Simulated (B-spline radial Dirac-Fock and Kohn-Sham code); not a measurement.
**Electron-impact ionisation of Zn⁺**

System: Zn⁺, configuration 1s2 2s2 2p6 3s2 3p6 3d10 4s1.

The run's input, task.json:

```json
{"items": [{
  "Z": 30,
  "q": 1,
  "cfg": [[1, 0, 2], [2, 0, 2], [2, 1, 6], [3, 0, 2], [3, 1, 6], [3, 2, 10], [4, 0, 1]],
  "A": 64,
  "rrms": 3.9283,
  "do": "impact",
  "T": [10.0, 15.0, 20.0, 30.0, 40.0, 50.0, 70.0, 100.0, 150.0, 200.0, 300.0, 500.0, 1000.0, 2000.0, 3000.0, 5000.0, 10000.0, 15000.0, 20000.0, 30000.0, 50000.0, 100000.0, 200000.0, 300000.0, 1000000.0],
  "ie": 17.9644
}]}
```

Run with: `python xray2_run.py task.json out`

Calculated with a radial B-spline solver, using the relativistic binary-encounter-Bethe (RBEB) model with Dirac-Fock orbital kinetic energies; direct ionisation only. For shells bound by less than 100 eV the term U + B of the denominator is divided by n when n is 3 or more, and by 2 for n = 1, 2 in singly charged ions. Excitation-autoionisation and multiple ionisation are left out; it is a semi-empirical estimate, least reliable for totals near the maximum.

Orbital inputs (open shells are filled statistically over j, and the NIST value is set on the highest orbital of the configuration average):

```
subshell  N  B (eV)             source of B   U (eV)
      1s  2  9744.3           Dirac-Fock −ε  12288.6
      2s  2  1243.2           Dirac-Fock −ε   2375.6
   2p1/2  2  1090.7           Dirac-Fock −ε   2332.6
   2p3/2  4  1066.5           Dirac-Fock −ε   2244.6
      3s  2   167.2           Dirac-Fock −ε    511.5
   3p1/2  2   117.1           Dirac-Fock −ε    458.1
   3p3/2  4   113.8           Dirac-Fock −ε    442.3
   3d3/2  4   30.41           Dirac-Fock −ε    306.6
   3d5/2  6   29.97           Dirac-Fock −ε    302.4
      4s  1   17.96  NIST ionisation energy    38.86
```

Inner-shell cross sections in barn (the model is not trusted for the total of d- and f-block atoms):

```
T (eV)     K     L1     L2     L3
  2000     –   6370   9990  21700
  3000     –  11000  15000  32000
  5000     –  13700  17600  36900
 10000  5.38  13000  15900  33200
 15000   108  11300  13600  28300
 20000   174   9910  11900  24500
 30000   233   7990   9480  19600
 50000   256   5920   6980  14400
100000   234   3930   4600   9460
200000   197   2760   3210   6600
300000   181   2350   2740   5620
 1e+06   170   1930   2240   4590
```
